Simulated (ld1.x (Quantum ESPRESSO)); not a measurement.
**Cutoff test, rhodium (Rh), TM**

```json
{"Element": "Rh (Z = 45)", "Generator": "ld1.x (Quantum ESPRESSO) 7.5", "Type": "norm-conserving Troullier–Martins (Kleinman–Bylander form)", "Functional": "LDA (PZ)", "Relativity": "non-relativistic", "Frozen core": "[Ar] 3d10 4s2", "Valence charge": "15", "Reference configuration": "4p6 4d8 5s1 5p0", "Partial waves": "5s (bound): rc 2.20 bohr; 4p (bound): rc 1.85 bohr; 4f channel at 0.1 Ry: rc 2.30 bohr; 4d (bound): rc 1.45 bohr", "Local potential": "the d channel", "Core correction": "Bessel-smoothed model core inside 0.85 bohr"}
```

The pseudo-atom Hamiltonian at the reference potential is diagonalised in spherical Bessel functions j_l(qr) that vanish at 20 bohr, with q² up to the cutoff. All-electron valence levels (Ry): 5s -0.3099, 4p -3.6126, 5p -0.0723, 4d -0.4787.

Q: How do the lowest levels (Ry) of each channel move with the cutoff, and are there ghosts?

A:

```tsv
cutoff (Ry)	s #1	s #2	p #1	p #2	f #1	d #1	d #2	Σ f·Δε (mRy)
8	-3.2503	-0.3021	-2.3364	-0.0296	0.1097	0.0464	0.1038	11865.4
12	-5.7794	-0.3074	-3.0459	-0.0498	0.1097	0.0052	0.0744	7273.8
21	-7.8434	-0.3095	-3.5521	-0.0699	0.1097	-0.2271	0.0623	2376.4
30	-8.2167	-0.3097	-3.6100	-0.0739	0.1097	-0.3705	0.0609	881.8
45	-8.3395	-0.3098	-3.6122	-0.0744	0.1097	-0.4643	0.0603	117.1
55	-8.3471	-0.3098	-3.6124	-0.0744	0.1097	-0.4763	0.0602	20.1
80	-8.3480	-0.3098	-3.6126	-0.0744	0.1097	-0.4786	0.0602	0.7
100	-8.3488	-0.3098	-3.6126	-0.0744	0.1097	-0.4786	0.0602	0.5
400	-8.3490	-0.3099	-3.6126	-0.0744	0.1097	-0.4787	0.0602	0.0
```

Result: ghost state, extra bound levels that the all-electron valence spectrum of the same l lacks: s at -113.6 eV (a true bound ghost makes a file unfit for plane-wave use); 10 mRy is reached at 60 Ry and 1 mRy at 80 Ry.

Cost: the run behind this took 1.2 s of wall time on one thread (processor not recorded).
